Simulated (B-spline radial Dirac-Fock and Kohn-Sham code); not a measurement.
# EELS cross sections of the Fl M2 edge

System: the free flerovium atom in the configuration [Rn] 5f14 6d10 7s2 7p2 (predicted ground configuration). Calculated with a radial atomic solver, using the first Born approximation with generalised oscillator strengths from a Dirac-Hartree-Slater potential (longitudinal and transverse terms; continuum final states only, so no white lines or fine structure). The edge is taken at 10716.1 eV (orbital energy of the model).

Partial cross sections σ(β, Δ) in barn, integrated over a window Δ above the edge and up to the collection semi-angle β, for parallel illumination:

```
E₀ (kV)  β (mrad)  Δ = 25 eV  Δ = 50 eV  Δ = 100 eV  Δ = 200 eV  Δ = 300 eV
     60        10    0.00144    0.00325     0.00690      0.0140      0.0208
     60        50     0.0329     0.0748       0.159       0.324       0.482
     60       100      0.106      0.246       0.528        1.08        1.61
     80         5   0.000504    0.00112     0.00236     0.00478     0.00710
     80        20    0.00786     0.0175      0.0370      0.0747       0.111
     80        50     0.0432     0.0972       0.206       0.417       0.621
    100         5   0.000651    0.00144     0.00302     0.00608     0.00904
    100        10    0.00259    0.00571      0.0120      0.0242      0.0359
    100        20     0.0100     0.0222      0.0466      0.0941       0.140
    100        50     0.0521      0.117       0.246       0.499       0.744
    120        10          ?          ?           ?           ?           ?
    120       100      0.148      0.339       0.728        1.49        2.22
    200         5    0.00146    0.00317     0.00658      0.0132      0.0196
    300        20     0.0338     0.0733       0.153       0.307       0.457
```

Question: Give the row for 120 kV and 10 mrad.

Answer: 0.00318 b for 25 eV, 0.00699 b for 50 eV, 0.0146 b for 100 eV, 0.0294 b for 200 eV, 0.0437 b for 300 eV.
